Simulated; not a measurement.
Reactions of `Cl[SiH]1CN1`.

Program: an electronic-structure code. Geometries: PBE0-D4/def2-TZVP. ΔE: electronic, gas phase. CBS: MP2 limit from def2 TZ/QZ plus the TZ coupled-cluster correction, frozen cores. This one scheme is used for every species, atoms too. Functionals use def2-TZVPP. No spin–orbit coupling; open shells (•) take unrestricted orbitals. Spin–orbit coupling would lower the free atoms: a little for C, Cl, Si. Each species was taken in one conformer, which may not be the lowest.

```csv
reaction,MP2/CBS(def2) (kJ/mol),r2SCAN-D4 (kJ/mol),PBE0-D4 (kJ/mol),PBE-D4 (kJ/mol),CCSD(T)/CBS(def2) (kJ/mol)
`Cl[SiH]1CN1` + `BN` → `BN[SiH]1CN1` + HCl,46,50,50,52,44
`Cl[SiH]1CN1` + `OBC#CO` → `O[Si]1(Cl)CN1` + `C#CBO`,-199,-174,-165,-156,-193
`Cl[SiH]1CN1` + H₂S → `S[SiH]1CN1` + HCl,34,34,32,30,34
`Cl[SiH]1CN1` + H–F → `F[SiH]1CN1` + HCl,-29,-37,-29,-29,-35
`Cl[SiH]1CN1` → C• + Cl• + 4 H• + N• + Si•,2825,2777,2781,2835,2770
`Cl[SiH]1CN1` + H₂ → `C1N[SiH2]1` + HCl,91,87,81,82,81
`Cl[SiH]1CN1` + NH₃ → `N[SiH]1CN1` + HCl,40,41,41,43,37
`Cl[SiH]1CN1` + PH₃ → `P[SiH]1CN1` + HCl,79,76,71,67,76
`Cl[SiH]1CN1` + `CCCCS` → `SC[SiH]1CN1` + `CCCCl`,119,114,112,106,116
`Cl[SiH]1CN1` → `C=N[SiH2]Cl`,-54,-53,-47,-49,-63
```

Largest T1 diagnostic: 0.015, for `C#CBO`.

Wall times of runs on species here (2 to 15 atoms): PBE-D4/def2-TZVPP single point (21 runs), 0.1 to 3.8 s each; PBE0-D4/def2-TZVP vibrational analysis (18 runs), 0.15 s to 4.7 min each. They ran on 2 to 4 threads of various AMD EPYC, Arm Neoverse and Intel Xeon processors (where recorded). Some hosts were shared with other jobs. The program was a development build.
